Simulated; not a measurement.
Input (RI-MP2/def2-TZVPPD):
A basis named .json is the Basis Set Exchange file of that set.

Input:
```yaml
crystal:
  periodic: [false, false, false]
  atoms:
    - {symbol: Ta, position_ang: [0.65967430, -0.24623403, 0.01176553]}
    - {symbol: O, position_ang: [1.36412049, 0.04232104, -1.52187224]}
    - {symbol: Br, position_ang: [-1.68769108, 0.50390045, 0.32331699]}
basis:
  gaussian:
    orbitals: def2-TZVPPD.json
    fitting: {mean_field: def2-universal-jkfit, correlation: def2-TZVPPD-RIFIT.json}
total_charge: 1
magnetization: {spin_polarized: true, initial_magnetization: 1}
correlation: {method: mp2, electrons: outside_noble_gas}
```

Output:

```
Functional definition: HF
integrals: 0.12 GiB planned
570 factors; integrals over basis functions are off by at most 8.8e-1 eV
460 factors; integrals over basis functions are off by at most 1.2e2 eV
mean field: 0.53 GiB planned
mean field evaluation 1: about -73548.7134 eV, gradient 6.2e1 eV
mean field evaluation 2: about -73487.3327 eV, gradient 1.4e2 eV
mean field evaluation 4: about -73565.2099 eV, gradient 3.1e0 eV
mean field evaluation 8: about -73565.5874 eV, gradient 8.5e-1 eV
mean field evaluation 16: about -73560.1271 eV, gradient 2.3e1 eV
mean field evaluation 32: about -73565.3625 eV, gradient 1.8e0 eV
mean field evaluation 64: about -73565.7089 eV, gradient 1.3e-1 eV
mean field evaluation 96: about -73562.6710 eV, gradient 4.7e0 eV
mean field evaluation 128: about -73565.7091 eV, gradient 5.5e-2 eV
mean field -73565.70951165 eV, -2703.4899599243 hartree, gradient 2.0e-6 eV, S^2 0.828798; 14 other end points of the search recorded, 0 dependent functions left out
19 core orbitals not correlated
reference -73565.70951165 eV, -2703.4899599243 hartree; 9, 8 occupied and 128, 129 virtual orbitals, 460 factors
second order -14.72939989 eV of doubles, -0.00000000 eV of singles
Total energy: -73580.43891154 eV, -2704.0312553862 hartree
```

This state (charge 1, doublet) is run at the relaxed geometry of the species with charge 0 and multiplicity 3.
